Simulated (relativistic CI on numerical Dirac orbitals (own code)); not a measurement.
**Slater and spin-orbit integrals, Db LIX**

Method of calculation: Dirac-Coulomb-Breit CI, separate exchange-only KLI orbitals for each configuration, a model potential for QED, unscaled Slater integrals (own radial code, finite nucleus).

Slater integrals F^k, G^k are unscaled and averaged over j, outside the closed core [Ar] 3d10; ζ comes from projecting the Hamiltonian with its Breit term on Σ l·s of the shell.

- 4s²4p⁶4d¹⁰4f: ζ(4f) = 75284 cm⁻¹; <r>(4f) = 0.2427, <r^2>(4f) = 0.06657 (bohr units).
- 4s²4p⁶4d⁹4f²: ζ(4d) = 341740, F^2(4f,4f) = 441270, F^4(4f,4f) = 290380, F^6(4f,4f) = 213290, F^2(4d,4f) = 380320, F^4(4d,4f) = 246210, G^1(4d,4f) = 370330, G^3(4d,4f) = 260970, G^5(4d,4f) = 193460, ζ(4f) = 74852 cm⁻¹; <r>(4d) = 0.2645, <r^2>(4d) = 0.08022, <r>(4f) = 0.2429, <r^2>(4f) = 0.06673 (bohr units).
- 4s²4p⁵4d¹⁰4f²: ζ(4p) = 3.1303e+06, F^2(4f,4f) = 441260, F^4(4f,4f) = 290370, F^6(4f,4f) = 213280, F^2(4p,4f) = 387950, G^2(4p,4f) = 298820, G^4(4p,4f) = 221370, ζ(4f) = 74664 cm⁻¹; <r>(4p) = 0.2608, <r^2>(4p) = 0.07758, <r>(4f) = 0.2429, <r^2>(4f) = 0.06673 (bohr units).

Averages of the first 10 configurations, taken without configuration mixing, which lowers the lowest level and can move excited configurations by several eV; other configurations of the list can lie among them:

```json
{"Configuration": "4s²4p⁶4d¹⁰4f", "Parity": "odd", "States": "14", "Average energy above the lowest level (eV)": "19.6"}
{"Configuration": "4s²4p⁶4d⁹4f²", "Parity": "even", "States": "910", "Average energy above the lowest level (eV)": "446.0"}
{"Configuration": "4s²4p⁵4d¹⁰4f²", "Parity": "odd", "States": "546", "Average energy above the lowest level (eV)": "1031.6"}
{"Configuration": "4s²4p⁶4d¹⁰5s", "Parity": "even", "States": "2", "Average energy above the lowest level (eV)": "695.3"}
{"Configuration": "4s²4p⁴4d¹⁰4f³", "Parity": "odd", "States": "5460", "Average energy above the lowest level (eV)": "2045.4"}
{"Configuration": "4s²4p⁶4d¹⁰5p", "Parity": "odd", "States": "6", "Average energy above the lowest level (eV)": "955.6"}
{"Configuration": "4s4p⁶4d¹⁰4f²", "Parity": "even", "States": "182", "Average energy above the lowest level (eV)": "1635.1"}
{"Configuration": "4s²4p⁶4d⁹4f5s", "Parity": "odd", "States": "280", "Average energy above the lowest level (eV)": "1116.5"}
{"Configuration": "4s²4p⁶4d⁸4f²5s", "Parity": "even", "States": "8190", "Average energy above the lowest level (eV)": "1542.2"}
{"Configuration": "4s²4p⁶4d¹⁰5d", "Parity": "even", "States": "10", "Average energy above the lowest level (eV)": "1211.4"}
```

Time and hardware: the run behind this took 1.3 s of wall time on one thread (processor not recorded).
